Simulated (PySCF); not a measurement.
The isolated species `C/C=C/C[SiH2][SiH2]NC` is ionised with synchrotron light (hν = 1200.0 eV). Calculated photoelectron kinetic energies of its computed core levels, recoil neglected:

```json
{"line": "1", "kinetic energy (eV)": "1094.15"}
{"line": "2", "kinetic energy (eV)": "1093.80"}
{"line": "3", "kinetic energy (eV)": "1093.52"}
{"line": "4", "kinetic energy (eV)": "1093.18"}
{"line": "5", "kinetic energy (eV)": "910.18"}
{"line": "6", "kinetic energy (eV)": "909.97"}
{"line": "7", "kinetic energy (eV)": "909.97"}
{"line": "8", "kinetic energy (eV)": "909.44"}
{"line": "9", "kinetic energy (eV)": "908.53"}
{"line": "10", "kinetic energy (eV)": "795.82"}
```

Level of theory: PySCF, delta-SCF UKS SCAN, pcX-2 on the ionised atom, pcseg-1 elsewhere, spin-free X2C.

Which element, shell and site does each line come from? Numbering: `[CH3:1]/[CH:2]=[CH:3]/[CH2:4][SiH2:5][SiH2:6][NH:7][CH3:8]`.

Against the vacuum level, binding energy = hν − kinetic energy.

```csv
line,binding energy (eV),level,atoms,environment
1,105.85,Si 2p3/2,Si5,SiH2 silicon
2,106.20,Si 2p3/2,Si6,SiH2 silicon
3,106.48,Si 2p1/2,Si5,SiH2 silicon
4,106.82,Si 2p1/2,Si6,SiH2 silicon
5,289.82,C 1s,C2,alkene CH carbon
6,290.03,C 1s,C3,alkene CH carbon
7,290.03,C 1s,C4,sp3 carbon bound to silicon
8,290.56,C 1s,C1,allylic carbon
9,291.47,C 1s,C8,N-methyl carbon
10,404.18,N 1s,N7,silicon-bound nitrogen
```

Out of reach at this photon energy: Si 1s (1845.6 and 1846.0 eV).

Where does line 7 move with hν = 1486.6 eV?

To 1486.6 − 290.03 = 1196.57 eV; every photoline shifts by the change in photon energy, +286.6 eV.

The listed C 1s values span 1.65 eV, from C2 (bonded to C (double bond), C and H) to C8 (bonded to N and 3 H). The widest gap between neighbouring values is 0.91 eV, between 290.56 and 291.47 eV. The values 290.03 and 290.03 eV lie too close for their order to be trusted.

Which effective nuclear charge Zeff reproduces each element's mean 1s value in the hydrogen-like formula E = 13.606 eV × Zeff²?

C (Z = 6): mean 290.4 eV, Zeff = 4.62, Z − Zeff = 1.38; N (Z = 7): mean 404.2 eV, Zeff = 5.45, Z − Zeff = 1.55. Means run over the listed sites, weighted by atom count.

Other core shells, valence and Auger electrons aren't listed. Spin–orbit and ligand-field terms were added within each 2p shell after the spin-free SCF. 2p1/2 minus 2p3/2 (ligand field included): Si 0.62 eV. The structure is a single PBE0-D3(BJ)/def2-SVP conformer in the gas phase; no vibrational or solvent corrections.

Conformer computed: `[CH3:1]/[CH:2]=[CH:3]/[CH2:4][SiH2:5][SiH2:6][NH:7][CH3:8]`: C2–C3–C4–Si5 -102°, C3–C4–Si5–Si6 53°, C4–Si5–Si6–N7 167°, Si5–Si6–N7–C8 -54°.

Run time: the PySCF run behind this (23 atoms in its input) took 94 s (wall time) on one thread of AMD EPYC 9R45, with a peak memory of 0.83 GiB. The host was shared with other jobs, which can slow a run.
